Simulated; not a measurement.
Reaction (redistribution): `[SiH3][SiH2][GeH3]` + `C/C([SiH3])=C\F` → `C/[C]([GeH3])=C\F` + `[SiH3][SiH2][SiH3]`

Computed with an electronic-structure code on PBE0-D4/def2-TZVP structures; ΔE is electronic, products minus reactants. CCSD(T)/CBS is the MP2 limit (def2-TZVPP, def2-QZVPP) plus CCSD(T) − MP2 in def2-TZVPP, frozen cores. Double bonds are as drawn, so ΔE can hold a change between cis and trans. DFT in def2-TZVPP. For Ge outer-core shells are correlated without core-valence functions, which leaves a few kJ/mol of doubt a bond. Scalar relativity is left out up to krypton.

Question: Is it downhill or uphill in electronic energy at CCSD(T)/CBS, and by how much? (Estimate.)

Answer: The calculation gave: Uphill: ΔE = +27.0 kJ/mol.

Question: What do these levels give: PBE-D4, ωB97X-V, ωB97M-V, PBE, r2SCAN, CCSD(T)/def2-TZVPP? (Best estimate.)

Answer: Computed: PBE-D4 26.7, ωB97X-V 27.2, ωB97M-V 31.6, PBE 26.8, r2SCAN 29.4, CCSD(T)/def2-TZVPP 25.2 kJ/mol.

Largest T1 diagnostic among the species: 0.013.

In def2-TZVPP, CCSD(T) changes the Hartree–Fock value by −5.1 kJ/mol (the triples alone add −0.7 kJ/mol) and MP2 changes it by −3.0 kJ/mol.

Wall-clock times of runs on species here (11 to 12 atoms): PBE-D4/def2-TZVPP single point (4 runs), 1.1 to 3.1 s each; CCSD(T)/def2-TZVPP single point (4 runs), 15 s to 6.5 min each. They ran on 4 threads of various Arm Neoverse and Intel Xeon processors. The hosts were shared, so the times are rough. The program was a development build.
